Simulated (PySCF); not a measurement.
Orbital levels and atomic charges

System: C13H9NS3 (redox-flow and redox-shuttle molecule), SMILES N#Cc1ccc(SSSc2ccccc2)cc1.

Cartesian coordinates (Å):
```
  1 N    -6.9859    1.1982    0.1795
  2 C    -5.9242    0.8262   -0.0382
  3 C    -4.6134    0.3682   -0.3093
  4 C    -4.3801   -0.9948   -0.4998
  5 C    -3.1021   -1.4386   -0.7748
  6 C    -2.0634   -0.5234   -0.8616
  7 S    -0.4046   -1.0833   -1.2398
  8 S     0.2394   -1.6844    0.6142
  9 S     0.9528   -0.0335    1.5897
 10 C     2.6360    0.0480    0.9760
 11 C     2.9297    0.9224   -0.0570
 12 C     4.2285    1.0022   -0.5278
 13 C     5.2201    0.2152    0.0343
 14 C     4.9146   -0.6601    1.0640
 15 C     3.6188   -0.7473    1.5421
 16 C    -2.2868    0.8314   -0.6671
 17 C    -3.5621    1.2819   -0.3902
 18 H    -5.2016   -1.6926   -0.4349
 19 H    -2.9051   -2.4890   -0.9225
 20 H     2.1477    1.5302   -0.4867
 21 H     4.4650    1.6812   -1.3331
 22 H     6.2340    0.2849   -0.3308
 23 H     5.6883   -1.2742    1.4999
 24 H     3.3686   -1.4266    2.3435
 25 H    -1.4623    1.5239   -0.7322
 26 H    -3.7519    2.3337   -0.2374
```

Method: B3LYP/6-31G*, gas phase, PySCF, fitting set def2-universal-JFIT up to Ne and JKFIT beyond, grid level 1.

Problem. Give the orbital energies near the gap.

Solution. 
| orbital | eV |
| --- | --- |
| HOMO-4 | -7.56 |
| HOMO-3 | -7.31 |
| HOMO-2 | -7.18 |
| HOMO-1 | -7.11 |
| HOMO | -6.72 |
| LUMO | -2.03 |
| LUMO+1 | -1.36 |
| LUMO+2 | -0.86 |
| LUMO+3 | -0.56 |

Problem. Give the partial charges of the non-hydrogen atoms.

Solution. 
```tsv
atom	Mulliken	IAO	Hirshfeld
N1	-0.29	-0.23	-0.22
C2	0.07	0.14	0.08
C3	0.13	-0.04	0.03
C4	-0.12	-0.12	-0.02
C5	-0.12	-0.13	-0.03
C6	-0.10	-0.09	0.00
S7	0.03	0.05	-0.02
S8	-0.03	-0.02	-0.03
S9	0.02	0.05	-0.02
C10	-0.11	-0.11	-0.01
C11	-0.12	-0.13	-0.04
C12	-0.12	-0.13	-0.03
C13	-0.12	-0.13	-0.03
C14	-0.12	-0.13	-0.03
C15	-0.11	-0.13	-0.03
C16	-0.13	-0.13	-0.03
C17	-0.12	-0.11	-0.02
```

Run time: the TDDFT B3LYP/6-31G* run behind this (26 atoms in its input) took 2.4 min of wall time on one thread of Intel Xeon Platinum 8259CL, with a peak memory of 0.6 GiB. The host was shared with other jobs.
